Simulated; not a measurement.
A set of 12 reactions (redistribution), with CCSD(T)/CBS values in kJ/mol:

```tsv
reaction	ΔE
`F[SiH2]S[SiH3]` + `CB[SiH2]N` → `CB[SiH3]` + `N[SiH2]S[SiH2]F`	-20.9
`O[SiH2][SiH](O)[SiH3]` + `O[SiH2][SiH2]S` → `O[SiH2][SiH]([SiH3])S` + `O[SiH2][SiH2]O`	-7.1
`[F][In]([Cl])[Cl]` + `CO[SiH2]SC` → `C[S][In]([Cl])[Cl]` + `CO[SiH2]F`	-128.9
`OB(O)Br` + `COB(Cl)Cl` → `COB(O)Br` + `OB(Cl)Cl`	1.2
`C[Se][SnH3]` + `[F][Ga]([F])[Br]` → `C[Se][Ga]([F])[F]` + `[Br][SnH3]`	-20.3
`N#C[S][GeH3]` + `[SiH3][SnH2][Cl]` → `[Cl][SnH2][GeH3]` + `N#CS[SiH3]`	-26.8
`O[SiH](P)S` + `N[SiH2]N` → `N[SiH](O)S` + `N[SiH2]P`	2.3
`[SiH3]O[Si]Br` + `CB(N)S` → `S[Si]Br` + `CB(N)O[SiH3]`	-3.6
`[NH2][GeH]([OH])[CH2]F` + `[SiH3]O[SiH2]S` → `[OH][GeH]([SH])[CH2]F` + `N[SiH2]O[SiH3]`	-35.2
`[BH2][GeH2][CH]=O` + `[Cl][GeH2][Cl]` → `[BH2][GeH2][Cl]` + `O=[CH][GeH2][Cl]`	-1.3
`FB(F)[SeH]` + `[Cl][Al]([Cl])[I]` → `FB(F)I` + `[Cl][Al]([Cl])[SeH]`	33.3
`F[SiH]1[SiH2][GeH2]1` + `B1C=C[SiH2]1` → `[SiH2]1[SiH2][GeH2]1` + `FC1=CB[SiH2]1`	156.3
```

Program: an electronic-structure code. Geometries: PBE0-D4/def2-TZVP. ΔE: electronic, gas phase. CBS: MP2 limit from def2 TZ/QZ plus the TZ coupled-cluster correction, frozen cores. This one scheme is used for every species. Functionals use def2-TZVPP. B3LYP here is the variant with VWN-RPA as its local correlation; programs differ in this. def2 core potentials past Kr. For Br, Ga, Ge, I, In, Se, Sn outer-core shells are correlated without core-valence functions, which leaves a few kJ/mol of doubt a bond. Scalar relativity is left out up to krypton. One conformer a species, not always the lowest.

Question: Give the mean, mean absolute and largest difference (level minus CCSD(T)/CBS, kJ/mol) for: r2SCAN-D4, PBE0-D4, B3LYP-D4, ωB97X-V, ωB97M-V, B2PLYP, PBE, HF/def2-TZVPP, CCSD(T)/def2-TZVPP, HF/def2-QZVPP, MP2/def2-QZVPP, SCS-MP2/def2-QZVPP, HF/CBS(def2), MP2/CBS(def2). (Best estimate.)

Answer: Computed: 
```json
{"level": "r2SCAN-D4", "mean": "-0.9", "mean absolute": "3.7", "largest": "-12.3"}
{"level": "PBE0-D4", "mean": "-1.0", "mean absolute": "3.6", "largest": "-17.1"}
{"level": "B3LYP-D4", "mean": "-1.1", "mean absolute": "2.5", "largest": "-10.6"}
{"level": "ωB97X-V", "mean": "-0.1", "mean absolute": "3.2", "largest": "-13.4"}
{"level": "ωB97M-V", "mean": "-0.7", "mean absolute": "2.1", "largest": "-8.1"}
{"level": "B2PLYP", "mean": "-0.6", "mean absolute": "1.5", "largest": "-5.3"}
{"level": "PBE", "mean": "-0.6", "mean absolute": "5.9", "largest": "-22.4"}
{"level": "HF/def2-TZVPP", "mean": "-1.8", "mean absolute": "4.3", "largest": "-10.8"}
{"level": "CCSD(T)/def2-TZVPP", "mean": "-0.2", "mean absolute": "1.9", "largest": "-5.7"}
{"level": "HF/def2-QZVPP", "mean": "-1.6", "mean absolute": "4.1", "largest": "-10.1"}
{"level": "MP2/def2-QZVPP", "mean": "0.5", "mean absolute": "2.3", "largest": "8.4"}
{"level": "SCS-MP2/def2-QZVPP", "mean": "0.4", "mean absolute": "1.9", "largest": "5.2"}
{"level": "HF/CBS(def2)", "mean": "-1.6", "mean absolute": "4.1", "largest": "-10.0"}
{"level": "MP2/CBS(def2)", "mean": "0.5", "mean absolute": "2.3", "largest": "10.1"}
```

The largest T1 diagnostic in the set is 0.016, for `[BH2][GeH2][CH]=O` (customary mark 0.02).

CCSD(T)/CBS is a level of theory with its own doubt, and the functionals carry their triple-zeta basis error, so these figures describe this set and don't rank the functionals.

Wall-clock times of runs on species here (4 to 13 atoms): PBE0-D4/def2-TZVPP single point (48 runs), 1 to 12 s each on 2 to 4 threads, plus one NVIDIA H100 GPU for one of the runs; r2SCAN-D4/def2-TZVPP single point (48 runs), 1.5 to 15 s each on 2 to 4 threads, plus one NVIDIA H100 GPU for one of the runs; B97M-V/def2-TZVPP single point (44 runs), 2.4 to 31 s each on 2 to 4 threads, plus one NVIDIA H100 GPU for one of the runs; wB97M-V/def2-TZVPP single point (48 runs), 3.2 to 33 s each on 2 to 4 threads, plus one NVIDIA H100 GPU for one of the runs; PBE0-D4/def2-TZVP relaxation (48 runs), 8 s to 5.1 min each on 2 to 4 threads, plus one NVIDIA H100 GPU for one of the runs; PBE0-D4/def2-TZVP vibrational analysis (44 runs), 22 s to 8.5 min each on 2 to 4 threads, plus one NVIDIA H100 GPU for one of the runs. They ran on various AMD EPYC, Arm Neoverse and Intel Xeon processors (where recorded). Some hosts and some GPUs were shared with other jobs. The program was a development build.
